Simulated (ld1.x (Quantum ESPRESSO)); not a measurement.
**Building the ultrasoft potential for Tb (PBEsol, fully relativistic).**

ld1.x (Quantum ESPRESSO) 7.5 input, shortened:

```
&input
   title='Tb', zed=65., rel=2, dft='PBESOL', iswitch=3,
   config='[Xe] 4f8 5d1 6s2 6p0', rel_dist='average'
 /
 &inputp
   pseudotype=3, tm=.true., lloc=-2, rcloc=2.55,
   nlcc=.false.,
   which_augfun='PSQ', rmatch_augfun_nc=.true.
 /
8
6S  1  0   2.00   0.00  2.20  2.55  0.0
6S  1  0   0.00   0.05  2.20  2.55  0.0
6P  2  1   0.00   0.00  4.50  4.75  0.0
6P  2  1   0.00   4.00  4.50  4.75  0.0
5D  3  2   1.00   0.00  2.00  2.75  0.0
5D  3  2   0.00   0.20  2.00  2.75  0.0
4F  4  3   8.00   0.00  0.75  0.80  0.0
4F  4  3   0.00  -0.10  0.75  0.80  0.0
 &test
   configts(1)='4f8 5d1 6s2 6p0'
 /
```

Open shells are filled in proportion to 2j + 1 (rel_dist='average').

All-electron outer shells of the reference configuration (PBEsol, scalar-relativistic, ld1.x):

```json
{"shell": "5s", "level (eV)": "-51.30", "outermost node (bohr)": "0.64", "outermost maximum (bohr)": "1.18"}
{"shell": "5p", "level (eV)": "-27.90", "outermost node (bohr)": "0.69", "outermost maximum (bohr)": "1.33"}
{"shell": "4f", "level (eV)": "-9.00", "outermost node (bohr)": "–", "outermost maximum (bohr)": "0.55"}
{"shell": "6s", "level (eV)": "-4.22", "outermost node (bohr)": "1.57", "outermost maximum (bohr)": "3.32"}
{"shell": "5d", "level (eV)": "-2.44", "outermost node (bohr)": "0.77", "outermost maximum (bohr)": "1.94"}
{"shell": "6p", "level (eV)": "-1.31", "outermost node (bohr)": "1.89", "outermost maximum (bohr)": "4.48"}
```

Task: Does this generation succeed?

Result: No. ld1.x (Quantum ESPRESSO) 7.5 stopped with "find_q: too many iterations": no Bessel wave vectors were found that match the logarithmic derivative at the chosen radius.

Timing: the run behind this lasted 0.38 s of wall time on one thread (processor not recorded).
